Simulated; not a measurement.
All-electron atom: Ag I in [Kr] 4d10 5s1 (the NIST ground configuration). Method: scalar-relativistic Kohn-Sham, PBE, spin-polarised, spherical densities, finite nucleus; open shells are filled with parallel spins first (spin-orbit coupling, left out, can overturn this in heavy ions); Fermi nuclear charge, rms radius 4.5454 fm; computed with a radial shooting solver on a logarithmic mesh with Libxc functionals.

Radial electron density D(r) = 4 pi r^2 rho(r):

r (bohr)  D(r) (e/bohr)  spin D(r)
0.001702          3.167   0.000358
0.002325          5.366   0.000604
0.00315           8.788   0.000983
0.004304          14.17    0.00157
0.005833          21.72    0.00236
0.007969          31.93    0.00336
0.01089           43.71    0.00431
0.01475           54.15    0.00471
0.02016           59.93    0.00392
0.02754           58.21    0.00170
0.03732           52.75  -0.000334
0.05099           53.48    0.00118
0.06965           65.98    0.00717
0.0944            76.10    0.00810
0.129             66.40   -0.00643
0.1748            51.56    -0.0169
0.2388            56.71    0.00165
0.3262            58.54    0.00984
0.4421            34.46   0.000611
0.604             17.11     0.0260
0.8251            18.68    -0.0187
1.118             15.54    -0.0732
1.528             7.596      0.115
2.087             2.895      0.373
2.829             1.079      0.392
3.864            0.3430      0.216
5.237           0.08127     0.0670
7.155           0.01064    0.00994
9.775         0.0005653   0.000553

D(r) has 4 maxima, at r = 0.0218, 0.0967, 0.289, 0.873 bohr, and minima at 0.0431, 0.188, 0.649 bohr, inside which lie 2.00, 11.14, 29.05 electrons.

Time and hardware: the calculation behind this needed 0.22 s on one thread (processor not recorded).
